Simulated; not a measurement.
CH$_{6}$BIn, SMILES `C[BH][InH2]`. Charge 0, multiplicity 1. In takes the def2 core potential.

```xyz
9

C     0.316    1.445    0.280
B    -0.469    0.117    0.474
In   -0.157   -1.783   -0.687
H    -0.283    2.338    0.479
H     1.064    1.418    1.093
H     0.870    1.571   -0.651
H    -1.273    0.090    1.368
H    -1.086   -2.207   -2.091
H     1.019   -2.989   -0.266
```

(1) What are the harmonic wavenumbers in cm⁻¹ at PBE0-D4/def2-TZVP (finite differences of forces, unscaled)? (Estimate.)

(2) Is this a minimum?

(3) Give the ideal-gas thermochemistry at 298.15 K and 1 bar (rigid rotor, harmonic oscillator; point group C1, symmetry number 1).

(4) And at 400, 500, 600, 800 and 1000 K?

## Answers

(1) Computed: 109, 158, 169, 258, 396, 504, 574, 631, 780, 818, 1034, 1102, 1298, 1417, 1467, 1763, 1774, 2559, 2986, 3078, 3134.

(2) Yes, all 21 modes are real.

(3) Zero-point energy 155.6 kJ/mol; H(298) − E = 174.7 kJ/mol; entropy 330.2 J/(mol·K), of which translation 170.8, rotation 104.5, vibration 54.9; G(298) − E = 76.3 kJ/mol.

(4) 
```csv
T (K),H − E (kJ/mol),S (J/mol/K),G − E (kJ/mol)
400,185.2,360.2,41.1
500,196.8,386.1,3.8
600,209.7,409.6,-36.1
800,238.3,450.6,-122.2
1000,269.8,485.7,-215.9
```

Wall-clock times of runs on this molecule (9 atoms): PBE0-D4/def2-TZVP relaxation, 64 s; PBE0-D4/def2-TZVP vibrational analysis, 99 s. They ran on 2 threads of Arm Neoverse V2. The hosts were shared, so the times are rough. The program was a development build.
